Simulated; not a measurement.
Values are calculated unless marked as measured or tabulated.
Species: Rf2+. Configuration: [Rn] 5f14 7s2 (the NIST ground configuration). Level of theory: Dirac Kohn-Sham, LDA (Slater exchange, Perdew-Wang correlation), spin-unpolarised, spherical densities, finite nucleus; Fermi nuclear charge, rms radius 5.95 fm (estimated from 0.836 A^(1/3) + 0.57 fm) (a radial shooting solver on a logarithmic mesh with Libxc functionals).

Normalised radial functions P(r) = r R(r) (large component), r in bohr:

r	7s1/2
0.001954	0.0530
0.003133	0.0598
0.004983	0.0578
0.007988	0.0381
0.0127	-0.0057
0.02021	-0.0635
0.03239	-0.0847
0.05152	-0.0003
0.0826	0.1189
0.1314	0.0079
0.2106	-0.1651
0.3349	0.1241
0.5327	0.1247
0.854	-0.3486
1.358	0.0058
2.178	0.6587
3.463	0.5382
5.552	0.1164
8.831	0.0048

7s1/2: eigenvalue -20.625 eV, 6 radial nodes at r = 0.0121, 0.0516, 0.133, 0.289, 0.598, 1.35 bohr, <r> = 2.82 bohr, 90 % of the charge inside 4.01 bohr.

Timing: the run behind this needed 0.16 s of wall time on one thread (processor not recorded).
